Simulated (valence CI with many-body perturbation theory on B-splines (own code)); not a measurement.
## Pa XXVII: input, log and results

Calculated by configuration interaction combined with many-body perturbation theory (CI+MBPT): five valence electrons over a frozen Dirac-Fock core [Kr] 4d10 4f14, a basis of 11 s, 11 p, 10 d, 8 f, 5 g, 2 h functions for each j, with the one-electron correlation potential Σ1 (screened to all orders), the two-electron term Σ2, the three-electron term Σ3, Breit, model QED; selected single and double excitations, second order for the rest, scaled by the run's own slope (own B-spline code, finite nucleus).

Command, and the settings that its task file holds:

```sh
python run_cv.py task.json out
```

```
atom Pa  Z=91  mass_number=231  rms_radius_fm=5.6995
core [Kr] 4d10 4f14
valence 5s2 5p3
avg = 1
basis = M
breit = 1
cap = 32000
capref = 2000
cscale = 1
de = 0.0
dress = 0
eps = 2e-08
extrap = 1
h = 0.27
hh = 1
l2 = 3
lcore = 6
maxit = 60
n2 = 5
natural = 1
nlev = 150
nno = [5, 5, 5, 4, 2, 1]
nroot = 36
nsp = [6, 6, 5, 4, 3, 1]
pt2 = 1
qed = 1
rpa = 1
s1 = 1
s2 = 1
s3 = 1
screen = 1
tol = 2e-05
whole = 1
```

**Question.** Roughly how long does this run take on one core of Intel(R) Xeon(R) Platinum 8259CL CPU @ 2.50GHz (Skylake/Cascade Lake), and how much memory?

**Answer.** 2.9 min on 1 thread of Intel(R) Xeon(R) Platinum 8259CL CPU @ 2.50GHz (Skylake/Cascade Lake), on a shared host, peak memory 1.1 GiB.

Log. The first blocks belong to the next ion, which gives the ionisation energy. Fields: 2J, parity (1 odd), roots, reference size, generating configurations, candidates as configurations/state functions, variational space P, stored matrix elements, Davidson steps; e2 is the range of second-order energies in hartree. The first line gives the box (bohr), its intervals, the orbitals and the steps of their self-consistent field. Window is the range of levels sought, series limit the energy at which the first omitted orbital would enter, core excitation an estimate of the first excitation out of the core, left out the lowest levels not solved, and shifts from estimates the range by which levels moved from their first estimate, all in cm⁻¹.

```
rmax 10.4 intervals 61 orbitals 83 references ['5s2 5p3', '5s 5p4', '5s2 5p2 5d', '5p5', '5s 5p3 5d'] scf 5 t 2.1
2J=0 par=0 roots 2 ref 16 generators 6 cand 12761/20291 P 2311/3200 nnz 1.4e+06 it 5
2J=0 par=0 roots 2 ref 16 generators 13 cand 25712/47058 P 3637/5269 nnz 3.1e+06 it 5
   second order: generators 22 cand 35280/68397 e2 -0.00004 -0.00002
reference levels 1629, estimated 29, window 1141967 1/cm; series limit 4571602, core excitation 1427458
2J=3 par=1 roots 3 ref 194 generators 9 cand 30602/271383 P 1767/6393 nnz 4.8e+06 it 5
2J=3 par=1 roots 3 ref 194 generators 18 cand 60291/699433 P 6654/30412 nnz 9.5e+07 it 6
   second order: generators 34 cand 80690/1088762 e2 -0.00017 -0.00012
2J=5 par=1 roots 1 ref 210 generators 2 cand 14111/163994 P 1315/6398 nnz 6.3e+06 it 4
2J=5 par=1 roots 1 ref 210 generators 11 cand 50803/614902 P 4092/23923 nnz 7.7e+07 it 5
   second order: generators 19 cand 66630/1049717 e2 -0.00022 -0.00022
2J=1 par=1 roots 1 ref 115 generators 4 cand 20042/95984 P 1931/6400 nnz 6e+06 it 5
2J=1 par=1 roots 1 ref 115 generators 11 cand 50724/347938 P 4163/15017 nnz 2.8e+07 it 5
   second order: generators 19 cand 62152/458199 e2 -0.00015 -0.00015
2J=3 par=0 roots 3 ref 156 generators 10 cand 39942/373689 P 1588/6390 nnz 4.1e+06 it 5
2J=3 par=0 roots 3 ref 156 generators 20 cand 64963/712035 P 5964/31980 nnz 8.4e+07 it 6
   second order: generators 43 cand 99141/1392774 e2 -0.00107 -0.00036
2J=5 par=0 roots 3 ref 165 generators 8 cand 33000/397359 P 1430/6393 nnz 4.2e+06 it 5
2J=5 par=0 roots 3 ref 165 generators 24 cand 72268/1015212 P 5425/31999 nnz 7.9e+07 it 6
   second order: generators 41 cand 110502/1907289 e2 -0.00181 -0.00079
2J=1 par=0 roots 2 ref 96 generators 8 cand 35533/203651 P 1899/6400 nnz 4.2e+06 it 4
2J=1 par=0 roots 2 ref 96 generators 14 cand 49171/302515 P 7683/31996 nnz 8e+07 it 5
   second order: generators 30 cand 83324/692571 e2 -0.00022 -0.00021
left out: unestimated 1796427, estimated 1313134, shifts from estimates -87 to 25
operators 14.4
```

The Davidson iterations converged.

The last digits are not significant, and no measured levels were compared; by estimate large intervals hold to a few tenths of a per cent, small ones and those within an open d or f shell to about a per cent. The list stops below the first excitations out of the core.

```
Valence energy                            : -168.1146 hartree
Ionisation energy                         : 770.69 eV (NIST: 790 ± 40 eV (theoretical))
Reference configurations for the orbitals : 5s2 5p3, 5s 5p4, 5s2 5p2 5d, 5p5, 5s 5p3 5d
Radial orbitals                           : 83
Box radius                                : 10.37 bohr
Largest variational space                 : 31999
Lowest levels                             : (5s^2 5p1/2^2 5p3/2) J=3/2 0.00, (5s^2 5p1/2 5p3/2^2) J=3/2 59.39, (5s^2 5p1/2 5p3/2^2) J=5/2 62.60, (5s^2 5p1/2 5p3/2^2) J=1/2 66.70, (5s^2 5p1/2^2 5d3/2) J=3/2 100.39, (5s^2 5p1/2^2 5d5/2) J=5/2 114.23, (5s 5p1/2^2 5p3/2^2) J=5/2 124.99, (5s^2 5p3/2^3) J=3/2 126.73, (5s 5p1/2^2 5p3/2^2) J=1/2 132.53, (5s 5p1/2^2 5p3/2^2) J=3/2 133.51 eV
```

Levels are named by their leading jj configuration (3d3/2^4 stands for four electrons in 3d with j = 3/2), which in mixed levels can hold well under half, so a name can repeat and another be missing.
